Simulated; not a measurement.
Reactions of `COB(N)F`.

Gas-phase electronic energies from the program, PBE0-D4/def2-TZVP geometries. CBS: MP2 limit from def2 TZ/QZ plus the TZ coupled-cluster correction, frozen cores. Small cases extrapolate CCSD(T) itself. Open shells (•) are unrestricted, without spin–orbit coupling. Spin–orbit coupling would lower the free atoms: a little for F. def2 core potentials past Kr. Bonds to Se, Te are less sure, by a few kJ/mol each and by 10 to 20 or more in all where they break to atoms, as the def2 sets lack core-valence functions. Scalar relativity is left out up to krypton. One conformer a species, not always the lowest.

Q: Order these by ΔE at CCSD(T)/CBS, lowest first. (Best estimate.)
A. `COB(N)F` + H₂Te → `NB(F)[TeH]` + CH₃OH
B. `COB(N)F` → `CO[B]N`• + F•
C. `COB(N)F` + NH₃ → `COB(N)N` + H–F
D. `COB(N)F` + H₂O → `COB(O)F` + NH₃
E. `COB(N)F` + CH₃OH → `COB(N)OC` + H–F
F. `COB(N)F` → `NBF` + `C=O`
G. `COB(N)F` + H₂Se → `NB(F)[SeH]` + CH₃OH
H. `COB(N)F` → `[CH2]` (triplet) + `NB(O)F`

A: D (-5.4 kcal/mol), E (+4.8 kcal/mol), C (+14.3 kcal/mol), G (+16.6 kcal/mol), A (+19.2 kcal/mol), F (+53.8 kcal/mol), H (+92.4 kcal/mol), B (+171.8 kcal/mol).

Largest T1 diagnostic: 0.015, for `C=O`.

Extrapolated directly: `COB(N)F` → `NBF` + `C=O`; `COB(N)F` → `CO[B]N`• + F•.

Wall times of runs on species here: PBE0-D4/def2-TZVP vibrational analysis (16 runs), 0.8 s to 4.1 min each. They ran on 2 to 8 threads of various AMD EPYC and Arm Neoverse processors (where recorded). Some shared hosts; development build.
